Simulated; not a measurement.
Isomers of C3H5BrO, relaxed with PBE0-D4/def2-TZVP; electronic energies, one conformer each and not always the lowest. Functionals use def2-TZVPP; CBS adds triple-zeta CCSD(T) − MP2 to the MP2 limit of def2-TZVPP and def2-QZVPP.

Outer-core shells of Br are correlated without core-valence functions. Scalar relativity is left out up to krypton. Spin–orbit coupling is left out.

Problem. Order them by energy at frozen-core CCSD(T)/CBS, lowest first. (Best estimate.)
A. `C=C(Br)OC`
B. `C/C(O)=C/Br`
C. `C/C=C(\O)Br`

Solution. B (0.0 kcal/mol), C (5.9 kcal/mol), A (19.0 kcal/mol).

Problem. How do PBE-D4, B3LYP, B2PLYP, B3LYP-D4 place them (kcal/mol, against `C/C(O)=C/Br`)? (Estimate.)

Solution. The program gave:
| isomer | PBE-D4 | B3LYP | B2PLYP | B3LYP-D4 |
| --- | --- | --- | --- | --- |
| `C=C(Br)OC` | 18.4 | 17.4 | 18.1 | 17.2 |
| `C/C=C(\O)Br` | 5.4 | 5.5 | 5.8 | 5.6 |

B3LYP here is the variant with VWN-RPA as its local correlation; programs differ in this.

Wall-clock times of runs on species here (10 atoms): PBE-D4/def2-TZVPP single point (3 runs), 2.3 to 2.7 s each; CCSD(T)/def2-TZVPP single point (3 runs), 3.4 to 4.5 min each. They ran on 4 threads of Arm Neoverse V1 or Arm Neoverse V2. The hosts were shared, so the times are rough. The program was a development build.
